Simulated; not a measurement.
`O[SiH2]O[SiH](Cl)Cl` + `[CH3][GeH2][F]` → `O[SiH2][GeH2][F]` + `CO[SiH](Cl)Cl`  (redistribution)

Program: an electronic-structure code. Geometries: PBE0-D4/def2-TZVP. ΔE: electronic, gas phase. CCSD(T)/CBS adds triple-zeta CCSD(T) − MP2 to the extrapolated MP2 energy (def2 sets, frozen cores). DFT in def2-TZVPP. B3LYP here is the variant with VWN-RPA as its local correlation; programs differ in this. For Ge outer-core shells are correlated without core-valence functions, which leaves a few kJ/mol of doubt a bond. Scalar relativity is left out up to krypton. One conformer a species, not always the lowest.

```
             level  ΔE (kcal/mol)  difference from CCSD(T)/CBS
            PBE-D4           44.3                         -7.8
           PBE0-D4           47.3                         -4.8
           ωB97M-V           50.5                         -1.6
            B2PLYP           51.0                         -1.1
               PBE           44.0                         -8.1
             B3LYP           48.3                         -3.8
   CCSD/def2-TZVPP           52.6                          0.5
CCSD(T)/def2-TZVPP           52.1                          0.0
      HF/CBS(def2)           55.1                          3.0
    CCSD/CBS(def2)           52.6                          0.5
       CCSD(T)/CBS           52.1                            0
```

Largest T1 diagnostic among the species: 0.012.

From PBE to PBE0 (25 % exact exchange), in def2-TZVPP and without D4, ΔE moves by +3.0 kcal/mol.

CCSD(T)/CBS has its own doubt, a few kJ/mol and more with outer-core shells, so smaller differences from it don't rank the levels.

Wall-clock times of runs on species here (8 to 10 atoms): PBE-D4/def2-TZVPP single point (4 runs), 1.9 to 10 s each on 2 to 4 threads, plus one NVIDIA H100 GPU for one of the runs; PBE0-D4/def2-TZVP vibrational analysis (2 runs), 66 s to 2.3 min each on 2 to 4 threads. They ran on AMD EPYC 7R13 or Arm Neoverse V1 (where recorded). Some hosts and some GPUs were shared, and the program was a development build.
